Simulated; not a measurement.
Cf2+, 96 electrons, occupied as [Rn] 5f10. Method: non-relativistic Kohn-Sham, XLYP, spin-polarised, spherical densities, point nucleus; open shells are filled with parallel spins first (spin-orbit coupling, left out, can overturn this in heavy ions); relativity is left out, which matters for an element this heavy; computed with a radial shooting solver on a logarithmic mesh with Libxc functionals.

Radial electron density D(r) = 4 pi r^2 rho(r):

r (bohr)  D(r) (e/bohr)    spin D(r)
0.002247          27.82  -0.00000358
0.002595          34.66  -0.00000444
0.003021          43.23  -0.00000548
0.003489          52.63  -0.00000659
0.004062          63.80  -0.00000785
0.004691          75.31  -0.00000905
0.005461          87.95   -0.0000102
0.006307          99.71   -0.0000111
0.007342          111.0   -0.0000117
0.00848           119.5   -0.0000120
0.009872          125.5   -0.0000123
0.0114            127.6   -0.0000136
0.01327           126.4   -0.0000186
0.01533           123.1   -0.0000319
0.01784           119.6   -0.0000643
0.02061           119.1    -0.000127
0.02399           124.4    -0.000245
0.02771           135.9    -0.000418
0.03225           153.3    -0.000633
0.03725           170.3    -0.000699
0.04337           182.4   -0.0000540
0.05008           183.9      0.00258
0.0583            175.6       0.0107
0.06733           164.5       0.0292
0.07839           159.3       0.0711
0.09053           165.3        0.147
0.1054            177.5        0.283
0.1217            181.7        0.477
0.1417            168.6        0.742
0.1636            144.7         1.01
0.1905            125.9         1.20
0.22              126.0         1.21
0.2561            136.6        0.952
0.2958            135.7        0.512
0.3444            111.7       0.0796
0.3977            78.21       0.0163
0.463             53.05        0.569
0.5347            46.58         1.66
0.6225            48.54         3.06
0.7189            46.66         4.10
0.8369            37.65         4.51
0.9665            27.23         4.20
1.125             19.04         3.39
1.299             14.43         2.45
1.513             11.08         1.52
1.747             8.124        0.832
2.034             5.128        0.366
2.349             2.835        0.134
2.734             1.263       0.0318
3.158            0.4869      0.00326
3.676            0.1437     -0.00164
4.246           0.03535     -0.00101
4.943          0.005820    -0.000272
5.708         0.0007623   -0.0000494

D(r) has 5 maxima, at r = 0.0116, 0.0477, 0.119, 0.275, 0.643 bohr, and minima at 0.0195, 0.0778, 0.205, 0.535 bohr, inside which lie 1.89, 11.40, 31.29, 62.17 electrons.

Run time: the run behind this took 0.38 s of wall time on one thread (processor not recorded).
